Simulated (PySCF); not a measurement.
```xyz
3
charge 1 multiplicity 1, angstrom
At    0.0000    0.0000   -0.5786
Se    2.0517    0.0000    0.7602
Se   -2.0517    0.0000    0.7602
```

Computed with PBE0/[At def2-TZVP with ECP60, Se def2-TZVP], scalar-relativistic core potentials, density fitting, no spin–orbit coupling, PySCF.

This geometry of AtSe₂⁺ is a stationary point at this level.

Task: What is the point group?

Result: C2v.

Task: Is it a minimum?

Result: Yes: all harmonic wavenumbers are real.

Task: List the harmonic modes with their infrared intensities.

Result: 
```tsv
symmetry	ω (cm⁻¹)	IR (km/mol)
a1	85	0.1
a1	262	0.4
b2	276	4.6
```

In C2v the vibrations span 2a1 + b2. Here b1 is antisymmetric to the molecular plane and b2 lies in it.

Other isomers or separated fragments may lie lower. With an element this heavy the missing spin–orbit coupling can shift these numbers.

Run time: the PySCF run behind this (3 atoms in its input) took 46 s of wall time on 4 threads (processor not recorded).
